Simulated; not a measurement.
A set of 12 reactions (group exchange), with CCSD(T)/CBS values in kJ/mol:

```json
{"reaction": "`[CH3][Al]([NH2])[OH]` + `[AlH3]` → `[CH3][Al]([NH2])[AlH2]` + H₂O", "ΔE": "131.6"}
{"reaction": "`C=[N][AlH2]` + `BC=C` → `B[C](=C)[AlH2]` + `C=N`", "ΔE": "77.7"}
{"reaction": "`[NH2][Al]([Cl])[Br]` + `[BH2][AlH2]` → `[AlH2][BH][Al]([Cl])[Br]` + NH₃", "ΔE": "87.9"}
{"reaction": "`CC(=O)Cl` + `C=C` → `C=CC(=O)Cl` + CH₄", "ΔE": "-14.6"}
{"reaction": "`BC[SiH](N)Cl` + CH₄ → `BC[SiH](C)Cl` + NH₃", "ΔE": "61.1"}
{"reaction": "`B[Se]C` + `C=C` → `B[Se]C=C` + CH₄", "ΔE": "-16.6"}
{"reaction": "`CB[SiH2]C` + `N#COCN` → `C[SiH2]BN` + `CCOC#N`", "ΔE": "-152.3"}
{"reaction": "`C[SiH]1SS1` + `BBC[SiH3]` → `BB(C)C[SiH3]` + `[SiH2]1SS1`", "ΔE": "10.4"}
{"reaction": "`N=CNBCl` + `CO[SiH2][SiH3]` → `[SiH3][SiH2]OBCl` + `CNC=N`", "ΔE": "-60.9"}
{"reaction": "`S[CH2][GeH3]` + `CBC` → `CB(C)CS` + GeH₄", "ΔE": "-33.9"}
{"reaction": "`O[SiH]([SiH3])[GaH2]` + CH₄ → `C[SiH](O)[GaH2]` + SiH₄", "ΔE": "7.1"}
{"reaction": "`B[O][GeH2][CH3]` + `[BH2][GeH2][SiH3]` → `C[BH][GeH2][SiH3]` + `B[O][GeH3]`", "ΔE": "-12.6"}
```

Isolated molecules relaxed with PBE0-D4/def2-TZVP; ΔE leaves out vibrations. CBS: MP2 limit from def2 TZ/QZ plus the TZ coupled-cluster correction, frozen cores. This one scheme is used for every species. DFT in def2-TZVPP. B3LYP here is the variant with VWN-RPA as its local correlation; programs differ in this. For Br, Ga, Ge, Se outer-core shells are correlated without core-valence functions, which leaves a few kJ/mol of doubt a bond. Scalar relativity is left out up to krypton. Each species was taken in one conformer, which may not be the lowest. Close contacts that the SMILES don't draw, and that count in the energies: S···B 2.35 Å in `CB(C)CS`.

Question: Give the mean, mean absolute and largest difference (level minus CCSD(T)/CBS, kJ/mol) for: r2SCAN-D4, PBE0-D4, B3LYP-D4, ωB97X-V, PBE, r2SCAN, PBE0, B3LYP, HF/def2-TZVPP, CCSD/def2-TZVPP, CCSD(T)/def2-TZVPP, HF/def2-QZVPP, SCS-MP2/def2-QZVPP, MP2/CBS(def2). (An estimate is asked.)

Answer: The calculation gave: 
```json
{"level": "r2SCAN-D4", "mean": "0.1", "mean absolute": "5.8", "largest": "10.3"}
{"level": "PBE0-D4", "mean": "-2.5", "mean absolute": "5.9", "largest": "-13.5"}
{"level": "B3LYP-D4", "mean": "1.4", "mean absolute": "4.0", "largest": "9.8"}
{"level": "ωB97X-V", "mean": "1.1", "mean absolute": "1.9", "largest": "6.0"}
{"level": "PBE", "mean": "-2.5", "mean absolute": "7.9", "largest": "-17.5"}
{"level": "r2SCAN", "mean": "0.4", "mean absolute": "5.7", "largest": "10.8"}
{"level": "PBE0", "mean": "-1.6", "mean absolute": "5.2", "largest": "-12.7"}
{"level": "B3LYP", "mean": "2.9", "mean absolute": "4.3", "largest": "13.3"}
{"level": "HF/def2-TZVPP", "mean": "6.9", "mean absolute": "9.1", "largest": "18.8"}
{"level": "CCSD/def2-TZVPP", "mean": "1.0", "mean absolute": "1.7", "largest": "-4.1"}
{"level": "CCSD(T)/def2-TZVPP", "mean": "-0.4", "mean absolute": "1.0", "largest": "-3.4"}
{"level": "HF/def2-QZVPP", "mean": "7.0", "mean absolute": "9.4", "largest": "19.2"}
{"level": "SCS-MP2/def2-QZVPP", "mean": "1.9", "mean absolute": "3.9", "largest": "13.0"}
{"level": "MP2/CBS(def2)", "mean": "0.5", "mean absolute": "3.8", "largest": "11.7"}
```

The largest T1 diagnostic in the set is 0.015, for `C=CC(=O)Cl` (customary mark 0.02).

CCSD(T)/CBS is a level of theory with its own doubt, and the functionals carry their triple-zeta basis error, so these figures describe this set and don't rank the functionals.

Wall-clock times of runs on species here (3 to 15 atoms): PBE0-D4/def2-TZVPP single point (43 runs), 0.2 to 6.5 s each; B3LYP-D4/def2-TZVPP single point (43 runs), 0.25 to 11 s each; wB97X-V/def2-TZVPP single point (43 runs), 0.5 to 18 s each; MP2/def2-QZVPP single point (32 runs), 7 to 50 s each; PBE0-D4/def2-TZVP relaxation (43 runs), 0.8 s to 1.9 min each; PBE0-D4/def2-TZVP vibrational analysis (35 runs), 0.8 s to 4.6 min each. They ran on 2 to 4 threads of various AMD EPYC, Arm Neoverse and Intel Xeon processors (where recorded). Some hosts were shared, so the times are rough. The program was a development build.
